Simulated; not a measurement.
Reactions of `O[SiH](F)C1CO1`.

Isolated molecules relaxed with PBE0-D4/def2-TZVP; ΔE leaves out vibrations. CCSD(T)/CBS adds triple-zeta CCSD(T) − MP2 to the extrapolated MP2 energy (def2 sets, frozen cores). This one scheme is used for every species, atoms too. Functionals use def2-TZVPP. Open shells (•) are unrestricted, without spin–orbit coupling. Spin–orbit coupling would lower the free atoms: a little for C, F, O, Si. One conformer a species, not always the lowest.

| reaction | CCSD(T)/CBS(def2) (kJ/mol) |
| --- | --- |
| `O[Si@@H](F)[C@@H]1CO1` + `O[SiH](O)O` → `O[SiH](O)O[SiH](O)F` + `C1CO1` | -139 |
| `O[Si@@H](F)[C@@H]1CO1` → `C=C[Si](O)(O)F` | ? |
| `O[Si@@H](F)[C@@H]1CO1` + `N[SiH2]F` → `O[SiH](F)N[SiH2]F` + `C1CO1` | -76 |
| `O[Si@@H](F)[C@@H]1CO1` + `O[SiH](O)C[SiH2]F` → `O[SiH](O)C[SiH](O)F` + `F[SiH2]C1CO1` | -10 |
| `O[Si@@H](F)[C@@H]1CO1` → `C1CO1` + `O[Si]F` | ? |
| `O[Si@@H](F)[C@@H]1CO1` → 2 C• + F• + 5 H• + 2 O• + Si• | 4459 |
| `O[Si@@H](F)[C@@H]1CO1` + `BO` → `BO[SiH](O)F` + `C1CO1` | ? |
| `O[Si@@H](F)[C@@H]1CO1` → `O=C[SiH](O)CF` | 167 |
| `O[Si@@H](F)[C@@H]1CO1` + H₂S → `O[SiH](F)S` + `C1CO1` | -63 |

**Question.** Fill in the missing values. (An estimate is asked.)

**Answer.** Computed: `O[Si@@H](F)[C@@H]1CO1` → `C=C[Si](O)(O)F`: -258.5 kJ/mol; `O[Si@@H](F)[C@@H]1CO1` → `C1CO1` + `O[Si]F`: +140.4 kJ/mol; `O[Si@@H](F)[C@@H]1CO1` + `BO` → `BO[SiH](O)F` + `C1CO1`: -106.5 kJ/mol.

Largest T1 diagnostic: 0.015, for `O[Si]F`.

Wall-clock times of runs on species here (3 to 14 atoms): PBE0-D4/def2-TZVPP single point (16 runs), 0.25 to 16 s each on 2 to 4 threads, plus one NVIDIA H100 GPU for 4 of the runs; PBE0-D4/def2-TZVP vibrational analysis (9 runs), 2.9 s to 3 min each on 2 to 4 threads. They ran on various AMD EPYC and Arm Neoverse processors (where recorded). Some hosts and some GPUs were shared, and the program was a development build.
